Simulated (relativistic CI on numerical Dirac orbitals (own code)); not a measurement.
# Electric-dipole transitions in Rg⁵²⁺

Calculated at this level of theory: Dirac-Coulomb-Breit CI, separate exchange-only KLI orbitals for each configuration, model QED (radiative potential, 1s self-energy scaled to tabulated hydrogen-like ionisation energies up to Z = 110 and extrapolated), unscaled Slater integrals (own radial code, finite nucleus).

CI space (outside the closed core [Ar] 3d10): 4s²4p⁶4d¹⁰4f¹³, 4s²4p⁶4d⁹4f¹⁴, 4s²4p⁶4d¹⁰4f¹²5s, 4s²4p⁶4d¹⁰4f¹¹5s², 4s²4p⁶4d¹⁰4f¹²5p, 4s²4p⁵4d¹⁰4f¹⁴, 4s²4p⁶4d¹⁰4f¹¹5s5p, 4s²4p⁶4d⁹4f¹³5s, 4s²4p⁶4d¹⁰4f¹²5d, 4s²4p⁶4d⁹4f¹²5s², 4s²4p⁶4d¹⁰4f¹¹5s5d, 4s²4p⁶4d¹⁰4f¹¹5p², 4s²4p⁶4d⁸4f¹⁴5s, 4s4p⁶4d¹⁰4f¹⁴, 4s²4p⁶4d¹⁰4f¹²5f, 4s²4p⁶4d⁹4f¹³5p, 4s²4p⁶4d⁹4f¹²5s5p, 4s²4p⁶4d¹⁰4f¹¹5p5d, 4s²4p⁶4d⁸4f¹⁴5p, 4s²4p⁶4d¹⁰4f¹²6s, 4s²4p⁶4d⁸4f¹³5s², 4s²4p⁶4d¹⁰4f¹²5g, 4s²4p⁶4d⁹4f¹²5p², 4s²4p⁶4d¹⁰4f¹¹5d², 4s²4p⁵4d¹⁰4f¹²5s², 4s²4p⁶4d⁹4f¹³5d, 4s²4p⁶4d⁸4f¹⁴5d, 4s²4p⁶4d¹⁰4f¹²6p, 4s²4p⁵4d⁹4f¹⁴5s, 4s²4p⁵4d¹⁰4f¹³5s, 4s²4p⁶4d¹⁰4f¹²6d, 4s²4p⁶4d¹⁰4f¹²7s, 4s²4p⁶4d⁹4f¹³6s, 4p⁶4d¹⁰4f¹⁴5s. Levels of other configurations are missing.

```
λ vac (Å)                          Lower                          Upper   A (s⁻¹)  E lower (Ry)  E upper (Ry)
   12.134      4s²4p⁶4d¹⁰4f¹³ ²F°7/2 [1]   4s²4p⁶4d¹⁰4f¹²5d ²F7/2 [303]  8.79e+12        0.0000       75.1021
   20.517   4s²4p⁶4d¹⁰4f¹²5s ⁴H11/2 [10]   4s²4p⁶4d⁹4f¹³5s ⁴G°9/2 [389]  5.68e+12       33.1130       77.5273
   20.522      4s²4p⁶4d¹⁰4f¹³ ²F°5/2 [2]       4s²4p⁶4d⁹4f¹⁴ ²D3/2 [52]  6.61e+12        2.6592       47.0632
   23.507    4s²4p⁶4d¹⁰4f¹²5s ²H11/2 [4]   4s²4p⁶4d⁹4f¹³5s ²G°9/2 [145]  7.99e+12       30.6207       69.3868
   23.539    4s²4p⁶4d¹⁰4f¹²5s ⁴H13/2 [3]  4s²4p⁶4d⁹4f¹³5s ⁴G°11/2 [141]  7.50e+12       30.4572       69.1704
   23.588     4s²4p⁶4d¹⁰4f¹²5s ²F7/2 [6]   4s²4p⁶4d⁹4f¹³5s ²D°5/2 [144]  5.55e+12       30.7394       69.3715
   23.600     4s²4p⁶4d¹⁰4f¹²5s ⁴F9/2 [5]   4s²4p⁶4d⁹4f¹³5s ⁴D°7/2 [142]  4.96e+12       30.6338       69.2472
   23.963      4s²4p⁶4d¹⁰4f¹³ ²F°7/2 [1]       4s²4p⁶4d⁹4f¹⁴ ²D5/2 [27]  4.14e+12        0.0000       38.0274
   24.514     4s²4p⁶4d¹⁰4f¹²5s ⁴F9/2 [5]   4s²4p⁶4d⁹4f¹³5s ⁴F°9/2 [126]  3.14e+12       30.6338       67.8072
   28.133  4s²4p⁶4d¹⁰4f¹²5p ⁴I°11/2 [35]  4s²4p⁶4d¹⁰4f¹²5d ⁴K13/2 [249]  5.33e+12       41.3293       73.7210
   28.163  4s²4p⁶4d¹⁰4f¹²5p ²I°13/2 [29]  4s²4p⁶4d¹⁰4f¹²5d ²K15/2 [173]  5.36e+12       38.7824       71.1395
   28.222  4s²4p⁶4d¹⁰4f¹²5p ²K°13/2 [43]  4s²4p⁶4d¹⁰4f¹²5d ²L15/2 [278]  5.28e+12       42.2136       74.5027
   31.812   4s²4p⁶4d¹⁰4f¹²5s ²I13/2 [18]  4s²4p⁶4d¹⁰4f¹²5p ²I°13/2 [89]  2.26e+12       34.0077       62.6529
   31.904    4s²4p⁶4d¹⁰4f¹²5s ⁴H13/2 [3]  4s²4p⁶4d¹⁰4f¹²5p ⁴H°13/2 [58]  2.13e+12       30.4572       59.0198
   31.923    4s²4p⁶4d¹⁰4f¹²5s ²H11/2 [4]  4s²4p⁶4d¹⁰4f¹²5p ⁴G°11/2 [60]  1.11e+12       30.6207       59.1663
   31.938     4s²4p⁶4d¹⁰4f¹²5s ⁴F9/2 [5]  4s²4p⁶4d¹⁰4f¹²5p ⁴G°11/2 [60]  1.98e+12       30.6338       59.1663
   31.974     4s²4p⁶4d¹⁰4f¹²5s ²D5/2 [7]   4s²4p⁶4d¹⁰4f¹²5p ²F°7/2 [63]  3.13e+12       31.2677       59.7682
   31.979   4s²4p⁶4d¹⁰4f¹²5s ²I11/2 [19]  4s²4p⁶4d¹⁰4f¹²5p ²I°11/2 [86]  2.52e+12       34.0219       62.5181
   32.088    4s²4p⁶4d¹⁰4f¹²5s ²H11/2 [4]  4s²4p⁶4d¹⁰4f¹²5p ⁴H°13/2 [58]  1.32e+12       30.6207       59.0198
   32.150     4s²4p⁶4d¹⁰4f¹²5s ⁴F9/2 [5]   4s²4p⁶4d¹⁰4f¹²5p ²G°9/2 [56]  1.76e+12       30.6338       58.9782
   32.173    4s²4p⁶4d¹⁰4f¹²5s ²G9/2 [13]  4s²4p⁶4d¹⁰4f¹²5p ²I°11/2 [72]  2.66e+12       33.3254       61.6493
   32.195     4s²4p⁶4d¹⁰4f¹²5s ²F7/2 [6]   4s²4p⁶4d¹⁰4f¹²5p ²D°5/2 [59]  2.97e+12       30.7394       59.0443
   32.240    4s²4p⁶4d¹⁰4f¹²5s ²H9/2 [23]  4s²4p⁶4d¹⁰4f¹²5p ²I°11/2 [97]  3.47e+12       35.9350       64.1999
   32.243     4s²4p⁶4d¹⁰4f¹²5s ²F7/2 [6]   4s²4p⁶4d¹⁰4f¹²5p ²F°7/2 [57]  2.11e+12       30.7394       59.0021
   32.251    4s²4p⁶4d¹⁰4f¹²5s ⁴H13/2 [3]  4s²4p⁶4d¹⁰4f¹²5p ⁴I°15/2 [53]  3.47e+12       30.4572       58.7128
   32.256   4s²4p⁶4d¹⁰4f¹²5s ⁴H11/2 [10]  4s²4p⁶4d¹⁰4f¹²5p ⁴I°13/2 [67]  3.46e+12       33.1130       61.3639
   32.321    4s²4p⁶4d¹⁰4f¹²5s ²H11/2 [4]  4s²4p⁶4d¹⁰4f¹²5p ⁴G°11/2 [55]  1.34e+12       30.6207       58.8150
   32.336     4s²4p⁶4d¹⁰4f¹²5s ⁴F9/2 [5]  4s²4p⁶4d¹⁰4f¹²5p ⁴G°11/2 [55]  1.51e+12       30.6338       58.8150
   32.358    4s²4p⁶4d¹⁰4f¹²5s ²H11/2 [4]   4s²4p⁶4d¹⁰4f¹²5p ²G°9/2 [54]  2.77e+12       30.6207       58.7831
   32.368   4s²4p⁶4d¹⁰4f¹²5s ²I13/2 [18]  4s²4p⁶4d¹⁰4f¹²5p ²K°15/2 [81]  3.44e+12       34.0077       62.1611
```

Terms are leading LS components. Brackets give the number of a level in order of energy, since labels repeat. The list gives strong lines, with weight on those to low levels, without lines whose two gauges differ by over a factor of 2.5, among the lowest 400 of 9997 levels, so that lines to higher ones, which can be the strongest, are missing. Levels whose partners in the same complex of configurations lie outside the list can be far off, and so can their lines. Rates are taken at the computed energies, electric ones in the length gauge.

At this charge energies of transitions that change n are usually good to better than 1 %, and those within a shell (Δn = 0) to a few per cent.

**Question.** From the table, what is the radiative lifetime of 4s²4p⁶4d¹⁰4f¹²5p ⁴H°13/2?

**Answer.** The listed rates from this level add up to about 3.46e+12 s⁻¹, 100 % of its decay; with all channels τ = 2.89e-13 s.

LS names give the leading component of a level, which can be under half, so a name can repeat, a term be missing and a line seem to break the LS rules.

Cost: the run behind this took 21 s of wall time on one thread (processor not recorded).
